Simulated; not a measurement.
The nitrogen ion N+, 6 electrons, occupied as [He] 2s2 2p(up 1, down 1) (spins set by hand, not the high-spin state). Method: scalar-relativistic Kohn-Sham, r2SCAN, spin-polarised, spherical densities, finite nucleus; meta-GGA in the generalised Kohn-Sham scheme; Fermi nuclear charge, rms radius 2.5582 fm; computed with a radial shooting solver on a logarithmic mesh with Libxc functionals.

Normalised radial functions P(r) = r R(r), r in bohr:

r,1s,2p
0.01819,0.5645,0.0036
0.02239,0.6747,0.0053
0.02757,0.8011,0.0079
0.03367,0.9375,0.0115
0.04146,1.0932,0.0170
0.05104,1.2591,0.0249
0.06284,1.4284,0.0363
0.07676,1.5848,0.0517
0.0945,1.7273,0.0740
0.1164,1.8319,0.1044
0.1433,1.8794,0.1454
0.1764,1.8519,0.1988
0.2154,1.7435,0.2635
0.2652,1.5450,0.3448
0.3266,1.2741,0.4384
0.4021,0.9624,0.5425
0.4911,0.6646,0.6458
0.6046,0.3991,0.7432
0.7444,0.2084,0.8157
0.9166,0.0913,0.8458
1.128,0.0320,0.8204
1.378,0.0091,0.7407
1.697,0.0018,0.6101
2.089,0.0002,0.4520
2.572,0.0000,0.2951
3.142,0.0000,0.1704
3.869,0.0000,0.0811
4.763,0.0000,0.0312

1s: eigenvalue -406.66 eV, 0 radial nodes, <r> = 0.229 bohr, 90 % of the charge inside 0.410 bohr. 2p: eigenvalue -20.667 eV, 0 radial nodes, <r> = 1.28 bohr, 90 % of the charge inside 2.15 bohr.

The calculation behind this took 0.1 s on one thread (processor not recorded).
